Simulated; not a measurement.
C3H5FGe, SMILES `[CH3][GeH2][C]#CF`, one more setting.

```yaml
crystal:
  periodic: [false, false, false]
  atoms:
    - {symbol: C, position_ang: [-1.312549, -0.546641, 0.828897]}
    - {symbol: Ge, position_ang: [0.543513, 0.029549, 0.708529]}
    - {symbol: C, position_ang: [0.943648, 0.468785, -1.096836]}
    - {symbol: C, position_ang: [1.180756, 0.742508, -2.243626]}
    - {symbol: F, position_ang: [1.434128, 1.032412, -3.454397]}
    - {symbol: H, position_ang: [-1.561063, -0.803981, 1.859340]}
    - {symbol: H, position_ang: [-1.472535, -1.421050, 0.197677]}
    - {symbol: H, position_ang: [-1.973200, 0.253875, 0.495222]}
    - {symbol: H, position_ang: [0.795878, 1.281870, 1.563903]}
    - {symbol: H, position_ang: [1.504523, -1.088625, 1.144191]}
basis:
  gaussian: {orbitals: def2-TZVPD}
magnetization: {spin_polarized: true, initial_magnetization: 0}
hamiltonian: {xc: {name: PBE-QIDH}}
```

```sh
$ dft run in.yaml --threads 4 --pin off --events-out ev --progress --plain --max-ram 10444MiB
```

Output, abridged:

```
Functional definition: PBE-QIDH
1677 factors; integrals over basis functions are off by at most 1.0e-3 eV
mean field evaluation 1: about -62389.8359 eV, gradient 3.1e1 eV
mean field evaluation 2: about -62389.9372 eV, gradient 3.1e1 eV
mean field evaluation 4: about -62394.0031 eV, gradient 5.2e0 eV
mean field evaluation 8: about -62394.1326 eV, gradient 4.8e-1 eV
mean field evaluation 16: about -62394.1332 eV, gradient 4.7e-4 eV
mean field -62394.13322876 eV, -2292.9421038946 hartree, gradient 6.1e-6 eV, S^2 0.000000; 0 other end points of the search recorded, 0 dependent functions left out
13 core orbitals not correlated: weight in the atoms' cores, before any rotation towards them, 1.000 or more for the frozen orbitals, at most 0.000 for the correlated occupied ones
reference -62394.13324447 eV, -2292.9421044718 hartree; 19, 19 occupied and 218, 218 virtual orbitals, 1677 factors
second order -29.85603221 eV of doubles, -0.00000000 eV of singles
Total energy: -62404.08525521 eV, -2293.3078341207 hartree
```

It took 11 s on 4 threads of an Intel Xeon 6975P-C on a shared host, with 1.2 GiB of host memory at the peak.
